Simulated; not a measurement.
No, 102 electrons, occupied as [Rn] 5f14 7s2. All-electron calculation, scalar-relativistic Kohn-Sham, LDA (Slater exchange, Perdew-Wang correlation), spin-polarised, spherical densities, finite nucleus; Fermi nuclear charge, rms radius 5.9 fm (estimated from 0.836 A^(1/3) + 0.57 fm); hard spherical wall at 12 bohr. Program: a radial shooting solver on a logarithmic mesh with Libxc functionals.

Unscreened Slater integrals over Kohn-Sham orbitals (cm^-1). They are taken over the spin-up orbitals. Empty in this configuration: 7p.

\begin{tabular}{lr}
integral & value \\ \hline
F0(7s,7s) & 53463 \\
F0(7s,5f) & 68712 \\
G3(7s,5f) & 3157.9 \\
F0(7s,6p) & 66724 \\
G1(7s,6p) & 6607.4 \\
F0(7s,6s) & 68177 \\
G0(7s,6s) & 2113.3 \\
F0(7s,7p) & 41208 \\
G1(7s,7p) & 20633 \\
F0(5f,5f) & 190630 \\
F2(5f,5f) & 93023 \\
F4(5f,5f) & 60421 \\
F6(5f,5f) & 44281 \\
F0(5f,6p) & 144890 \\
F2(5f,6p) & 61076 \\
G2(5f,6p) & 38744 \\
G4(5f,6p) & 28450 \\
F0(5f,6s) & 173020 \\
G3(5f,6s) & 52139 \\
F0(5f,7p) & 46008 \\
F2(5f,7p) & 4890.4 \\
G2(5f,7p) & 1182.8 \\
G4(5f,7p) & 1022.0 \\
F0(6p,6p) & 126380 \\
F2(6p,6p) & 68495 \\
F0(6p,6s) & 140720 \\
G1(6p,6s) & 83606 \\
F0(6p,7p) & 45267 \\
F2(6p,7p) & 7650.4 \\
G0(6p,7p) & 1221.8 \\
G2(6p,7p) & 1614.4 \\
F0(6s,6s) & 163700 \\
F0(6s,7p) & 45814 \\
G1(6s,7p) & 2167.3 \\
F0(7p,7p) & 35717 \\
F2(7p,7p) & 19633 \\
\end{tabular}

Run time: the run behind this took 0.49 s of wall time on one thread (processor not recorded).
